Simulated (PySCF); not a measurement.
A computed series [M(NC)2]+

Computed with PySCF 2.14.0, PBE0, def2-SVP on the ligands, density fitting, scalar-relativistic core potentials, no spin-orbit coupling, vacuum. Each member is relaxed from one template within its symmetry. Distances are means of the shortest metal–ligand contacts, charges and spins Mulliken's; removal energies are rigid, with the ligand's formal charge and no counterpoise, so too large; for an anion taken off a cation in vacuum most of it is the attraction of opposite charges, and multiply charged cations can part far more cheaply with an electron moved from ligand to metal. lcecp potentials hold a fixed number of 4f electrons in the core, out of states, spins and gaps. Ligands: NC cyanide bound by N.

```json
{"metal": "Y", "basis on the metal": "def2-SVP with ECP28", "point group": "C2v", "M–NC (Å)": "2.080", "charge on M (e)": "1.50", "removal of one NC (eV)": "14.06", "strongest infrared band, degenerate modes summed (cm⁻¹)": "2055", "unstable modes (below −25 cm⁻¹)": "0"}
{"metal": "Ce", "basis on the metal": "lcecp-1-SVP with ECP47", "point group": "C2v", "M–NC (Å)": "2.209", "charge on M (e)": "1.68", "removal of one NC (eV)": "13.21", "strongest infrared band, degenerate modes summed (cm⁻¹)": "2054", "unstable modes (below −25 cm⁻¹)": "0"}
{"metal": "Pm", "basis on the metal": "lcecp-1-SVP with ECP50", "point group": "C2v", "M–NC (Å)": "2.161", "charge on M (e)": "1.62", "removal of one NC (eV)": "13.50", "strongest infrared band, degenerate modes summed (cm⁻¹)": "2054", "unstable modes (below −25 cm⁻¹)": "0"}
{"metal": "Gd", "basis on the metal": "lcecp-1-SVP with ECP53", "point group": "C2v", "M–NC (Å)": "2.124", "charge on M (e)": "1.60", "removal of one NC (eV)": "13.76", "strongest infrared band, degenerate modes summed (cm⁻¹)": "2056", "unstable modes (below −25 cm⁻¹)": "0"}
{"metal": "Yb", "basis on the metal": "lcecp-1-SVP with ECP59", "point group": "C2v", "M–NC (Å)": "2.058", "charge on M (e)": "1.56", "removal of one NC (eV)": "14.27", "strongest infrared band, degenerate modes summed (cm⁻¹)": "2061", "unstable modes (below −25 cm⁻¹)": "0"}
{"metal": "Bi", "basis on the metal": "def2-SVP with ECP60", "point group": "C2v", "M–NC (Å)": "2.081", "charge on M (e)": "1.54", "removal of one NC (eV)": "14.67", "strongest infrared band, degenerate modes summed (cm⁻¹)": "2047", "unstable modes (below −25 cm⁻¹)": "0"}
```

Q: A further member has point group C2v, M–NC (Å) 2.089, charge on M (e) 1.58, removal of one NC (eV) 14.03, strongest infrared band, degenerate modes summed (cm⁻¹) 2057, unstable modes (below −25 cm⁻¹) 0. Which metal is it?

A: Ho, lcecp-1-SVP with ECP56. The answer isn't unique; the calculation gave this one.

From Ce to Yb the M–NC distance shrinks by 0.15 Å, the lanthanide contraction, and the energy to remove one NC rises by 1.06 eV.

One start shape was tried for each, so a minimum needn't be the lowest isomer.

Cost: 28 timed runs behind this (inputs of 5 atoms) needed 0.3 to 58 s of wall time each (median 17 s), on 2 threads of various Arm Neoverse and Intel Xeon processors. The hosts were shared with other jobs, which can slow a run.
